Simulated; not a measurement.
The numbers below are computed, except where a source is named.
Task: These are the eigenvalues of the occupied orbitals of an atom or ion with whole-number occupations (eV). Level of theory: non-relativistic Kohn-Sham, exchange-only PBE, spin-polarised, spherical densities, point nucleus (a radial shooting solver on a logarithmic mesh with Libxc functionals).

| orbital | eigenvalue |
|---|---|
| 1s up | -107380.4 |
| 1s down | -107380.4 |
| 2s up | -18740.61 |
| 2s down | -18740.55 |
| 2p up | -18151.76 |
| 2p down | -18151.73 |
| 3s up | -4767.552 |
| 3s down | -4766.462 |
| 3p up | -4477.442 |
| 3p down | -4476.443 |
| 3d up | -3935.386 |
| 3d down | -3934.658 |
| 4s up | -1217.587 |
| 4s down | -1217.173 |
| 4p up | -1082.186 |
| 4p down | -1081.740 |
| 4d up | -829.3403 |
| 4d down | -828.7990 |
| 4f up | -477.8383 |
| 4f down | -476.9773 |
| 5s up | -263.3831 |
| 5s down | -259.3804 |
| 5p up | -210.0355 |
| 5p down | -205.8168 |
| 5d up | -116.3416 |
| 5d down | -111.7011 |
| 6s up | -36.0737 |
| 6s down | -32.7254 |
| 6p up | -21.4484 |
| 6p down | -18.8251 |
| 5f up | -9.8927 |
| 7s up | -2.7801 |
| 7s down | -2.5502 |

Which element is it, and in what charge state? The configuration may be excited. Open shells, if any, are filled with parallel spins first.

Result: Z = 95, americium, charge 0: Am in [Rn] 5f7 7s2. The list shows which subshells hold electrons but not how many an open one holds; the 1s level, -3946.2 hartree, gives Z - s = 88.8 by -(Z - s)^2/2, which with screening narrows Z to a few neighbours, and the depths of the outer levels then fix element, charge and occupations together.

Cost: the run behind this took 0.49 s on one thread (processor not recorded).
